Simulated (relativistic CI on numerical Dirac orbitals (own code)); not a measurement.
Radial Dirac CI calculation of Cf.

Command:

```sh
python run_levels.py task.json out
```

Input:

```
atom Cf  Z=98  charge=0  electrons=98
nucleus A=251  rms_radius_fm=5.8435
hamiltonian dirac-coulomb  breit=on  qed=off  c_scale=1
orbitals kli  potential=per-configuration
slater_scale 1
correlation none
mixing on
grid step=0.0125 r_max=323.6
scf mixing=0.4 start=green max_iterations=150 tolerance=2e-08 node_fill=0.05
configurations
  [Rn] 5f10 7s2
  [Rn] 5f11 7s
end
```

Output:

```
SCF 1: [Rn] 5f10 7s2
 iter      energy (Ha)   residual   last orbital (Ha)
    1    -33036.826182   2.14e+00     -0.28676
    2    -33044.375056   3.13e+00     -0.19065
    3    -33057.088558   8.10e-01     -0.41358
    4    -33058.993115   3.56e-01     -0.38554
    5    -33059.267351   2.65e-01     -0.29792
    6    -33059.306005   1.02e-01     -0.25872
    7    -33059.306601   8.59e-02     -0.25189
    8    -33059.308234   9.77e-02     -0.23365
    9    -33059.308075   9.41e-02     -0.23810
   10    -33059.310513   1.15e-01     -0.21391
   11    -33059.308463   1.27e-01     -0.19984
   12    -33059.308237   1.29e-01     -0.20086
   13    -33059.308017   1.32e-01     -0.19445
   14    -33059.307837   1.27e-01     -0.20290
   15    -33059.306689   1.16e-01     -0.22890
   16    -33059.303641   3.53e-02     -0.36822
   17    -33059.307629   1.18e-02     -0.37160
   18    -33059.306756   1.20e-02     -0.38547
   19    -33059.307810   2.86e-03     -0.38654
   20    -33059.307380   2.37e-03     -0.38763
   21    -33059.307422   2.53e-03     -0.38764
   22    -33059.307306   2.76e-03     -0.38764
   23    -33059.307274   8.29e-04     -0.38703
   24    -33059.307211   3.93e-04     -0.38700
   25    -33059.307228   2.97e-05     -0.38697
   26    -33059.307226   9.50e-06     -0.38697
   27    -33059.307228   1.13e-06     -0.38697
   28    -33059.307228   5.06e-07     -0.38697
   29    -33059.307228   6.64e-08     -0.38697
   30    -33059.307228   4.01e-08     -0.38697
   31    -33059.307228   7.25e-09     -0.38697
SCF 2: [Rn] 5f11 7s
 iter      energy (Ha)   residual   last orbital (Ha)
    1    -33034.373303   2.17e+00     -0.28676
    2    -33018.992537   3.07e+00     -0.17545
    3    -33056.519777   8.77e-01     -0.44289
    4    -33058.693101   4.69e-01     -0.42364
    5    -33059.011290   4.36e-01     -0.34323
    6    -33059.118048   1.86e-01     -0.30915
    7    -33059.118506   1.85e-01     -0.30884
    8    -33059.118374   1.86e-01     -0.30847
    9    -33059.138394   8.91e-02     -0.21487
   10    -33059.117966   1.66e-01     -0.26504
   11    -33018.029284   7.87e+00     -0.06373
   12    -33059.137071   1.22e-01     -0.16306
   13    -33059.147438   7.39e-02     -0.17304
   14    -33059.147973   2.83e-02     -0.23781
   15    -33059.147301   2.88e-02     -0.23688
   16    -33059.147912   1.99e-02     -0.25431
   17    -33059.148468   3.01e-02     -0.23494
   18    -33059.148133   4.16e-02     -0.21847
   19    -33059.148335   4.39e-02     -0.21523
   20    -33059.145003   2.90e-02     -0.27923
   21    -33059.144777   1.14e-02     -0.28159
   22    -33059.145579   3.95e-03     -0.28214
   23    -33059.145067   1.88e-03     -0.28095
   24    -33059.145271   8.72e-04     -0.28071
   25    -33059.145193   2.93e-04     -0.28066
   26    -33059.145248   9.45e-05     -0.28072
   27    -33059.145232   1.25e-05     -0.28072
   28    -33059.145226   8.58e-06     -0.28072
   29    -33059.145227   1.44e-06     -0.28072
   30    -33059.145228   1.90e-06     -0.28072
   31    -33059.145227   2.17e-07     -0.28072
   32    -33059.145227   5.66e-08     -0.28072
   33    -33059.145227   2.26e-08     -0.28072
   34    -33059.145227   1.07e-09     -0.28072
orbital energies (Ha): 5d3/2 -5.1214  5d5/2 -4.6697  6s -2.2949  6p1/2 -1.4973  6p3/2 -1.0217  5f5/2 -0.4234  5f7/2 -0.3654  7s -0.3870
configuration averages (Ha): Dirac-Coulomb, Breit, QED
  5f10 7s2                    -33059.307228   47.476620    0.000000
  5f11 7s                     -33059.145227   47.473744    0.000000
levels: no., configuration, term, J, E (cm-1), weight
   1 5f10 7s2               5I   8                0.0  0.81
   2 5f10 7s2               5I   7             8774.0  0.91
   3 5f10 7s2               3G   5            12212.7  0.36
   4 5f10 7s2               5I   6            12588.6  0.70
   5 5f10 7s2               3D   2            15080.9  0.26
   6 5f10 7s2               5I   5            17318.0  0.55
   7 5f10 7s2               5I   4            17741.3  0.53
   8 5f10 7s2               3K   8            19091.9  0.46
   9 5f10 7s2               5F   4            19099.3  0.69
  10 5f10 7s2               5G   6            21480.3  0.64
  11 5f10 7s2               5S   2            21883.0  0.51
  12 5f10 7s2               5F   3            22700.4  0.72
  13 5f10 7s2               5F   1            23629.3  0.48
  14 5f10 7s2               5G   4            23843.8  0.31
lowest total energy -33012.045830 Ha
end: converged
```

Against the reference input this run has: QED terms off. The reference run ends at -32978.181616 Ha with Breit and QED terms.

With so few configurations and no correlation, terms lie too far apart (by 10 to 50 % or more near neutrality), their order can be wrong, and levels of other configurations are missing. Terms and fine structure of an open d or f shell near neutrality can be off by tens of per cent either way.
